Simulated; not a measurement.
Reactions of C$_{3}$H$_{7}$ClO$_{2}$Si, SMILES `C=C[Si](O)(Cl)OC`.

Program: an electronic-structure code. Geometries: PBE0-D4/def2-TZVP. ΔE: electronic, gas phase. CCSD(T)/CBS is the MP2 limit (def2-TZVPP, def2-QZVPP) plus CCSD(T) − MP2 in def2-TZVPP, frozen cores. This one scheme is used for every species. DFT in def2-TZVPP. For Br outer-core shells are correlated without core-valence functions, which leaves a few kJ/mol of doubt a bond. Scalar relativity is left out up to krypton. Each species was taken in one conformer, which may not be the lowest.

```tsv
reaction	CCSD(T)/CBS(def2) (eV)
`C=C[Si](O)(Cl)OC` + `COCO` → `C=COCOC` + `CO[SiH](O)Cl`	0.70
`C=C[Si](O)(Cl)OC` + CH₄ → `CO[Si](C)(O)Cl` + `C=C`	?
`C=C[Si](O)(Cl)OC` + HCl → `C=C[Si](O)(Cl)Cl` + CH₃OH	0.15
`C=C[Si](O)(Cl)OC` + HBr → `CO[Si](O)(Cl)Br` + `C=C`	?
`C=C[Si](O)(Cl)OC` + H₂ → `CO[SiH](O)Cl` + `C=C`	-0.07
`C=C[Si](O)(Cl)OC` + HCl → `CO[Si](O)(Cl)Cl` + `C=C`	-0.91
```

**Question.** Fill in the missing values. (Estimate.)

**Answer.** Computed: `C=C[Si](O)(Cl)OC` + CH₄ → `CO[Si](C)(O)Cl` + `C=C`: +0.06 eV; `C=C[Si](O)(Cl)OC` + HBr → `CO[Si](O)(Cl)Br` + `C=C`: -0.88 eV.

Largest T1 diagnostic: 0.012, for `C=COCOC`.

Wall times of runs on species here: PBE0-D4/def2-TZVP relaxation (14 runs), 0.15 to 78 s each. They ran on 2 threads of AMD EPYC 7R13 (where recorded), plus one NVIDIA H100 GPU for 7 of the runs. Some shared hosts and GPUs; development build.
